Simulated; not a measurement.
Consider the ligand exchange at a Ga–Te bond: `[CH3][Ga]([CH3])[TeH]` + `CN(C)N` → `CN(C)[NH][Ga]([CH3])[CH3]` + H₂Te.

Computed with an electronic-structure code on PBE0-D4/def2-TZVP structures; ΔE is electronic, products minus reactants. CCSD(T)/CBS adds triple-zeta CCSD(T) − MP2 to the extrapolated MP2 energy (def2 sets, frozen cores). This one scheme is used for every species. Functionals use def2-TZVPP. B3LYP here is the variant with VWN-RPA as its local correlation; programs differ in this. def2 core potentials past Kr. For Ga, Te outer-core shells are correlated without core-valence functions, which leaves a few kJ/mol of doubt a bond. Scalar relativity is left out up to krypton. Each species was taken in one conformer, which may not be the lowest.

```tsv
level	ΔE (kJ/mol)	difference from CCSD(T)/CBS
PBE0-D4	79.3	7.0
ωB97X-V	69.1	-3.2
B2PLYP	72.5	0.2
PBE	78.0	5.7
B3LYP	74.8	2.5
HF/def2-TZVPP	84.5	12.2
SCS-MP2/def2-TZVPP	69.1	-3.2
SCS-MP2/def2-QZVPP	72.0	-0.3
HF/CBS(def2)	83.2	10.9
MP2/CBS(def2)	77.6	5.3
CCSD(T)/CBS	72.3	0
```

Largest T1 diagnostic among the species: 0.012.

From PBE to PBE0 (25 % exact exchange), in def2-TZVPP and without D4, ΔE moves by +4.4 kJ/mol. In def2-TZVPP, CCSD(T) changes the Hartree–Fock value by −18.0 kJ/mol (the triples alone add −1.3 kJ/mol) and MP2 changes it by −12.7 kJ/mol.

CCSD(T)/CBS has its own doubt, a few kJ/mol and more with outer-core shells, so smaller differences from it don't rank the levels.

Wall-clock times of runs on species here (3 to 20 atoms): PBE0-D4/def2-TZVPP single point (4 runs), 0.25 to 4.3 s each on 2 to 4 threads, plus one NVIDIA H100 GPU for one of the runs; PBE0-D4/def2-TZVP vibrational analysis (2 runs), 1.5 s to 2.9 min each on 2 to 4 threads. The processor was AMD EPYC 7R13 (where recorded). Some hosts and some GPUs were shared, and the program was a development build.
